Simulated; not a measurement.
Ideal-gas functions of FGaH (`[F][GaH]`) radical at 298.15 K and 1 bar, from a frequency run at PBE0-D4/def2-TZVP.

Molar mass 89.73 g/mol, point group Cs (symmetry number 1), electronic degeneracy 2, moments of inertia 2.102, 47.751, 49.852 u Å². Harmonic wavenumbers (cm⁻¹, unscaled): 523, 651, 1720.

Use S(trans) = R[1.5 ln M + 2.5 ln T − 1.1517]; rotational temperatures θ = 24.2544 K / I; S(rot) = R[ln(√π/σ · √(T³/θAθBθC)) + 1.5]; for each mode x = 1.438777 ν̃/T, S = R[x/(eˣ − 1) − ln(1 − e⁻ˣ)] and H = RT x/(eˣ − 1); 1 cm⁻¹ = 0.0119627 kJ/mol; R = 8.31446 J/(mol·K).

Question: By hand: the entropy, in J/(mol·K).

Answer: Translation 164.9. Rotation: θ = 11.5387, 0.5079, 0.4865 K, giving 83.9. Vibration, mode by mode: 2.52, 1.55, 0.02, in all 4.1. Electronic 5.8. Sum 258.7 J/(mol·K).

Question: By hand: H − E and G − E in kJ/mol, counted from the electronic energy.

Answer: Zero-point energy ½ × 2894 × 0.0119627 = 17.3; thermal vibration 0.9; translation, rotation and pV give 4 RT = 9.9. H − E = 28.1 kJ/mol, and G − E = 28.1 − 298.15 × 258.7/1000 = -49.0 kJ/mol.

Vibration gives 2 % of the entropy.

Wall-clock times of runs on this molecule (3 atoms): PBE0-D4/def2-TZVP relaxation, 6.5 s; PBE0-D4/def2-TZVP vibrational analysis, 14 s. They ran on 2 threads (processor not recorded). The program was a development build.
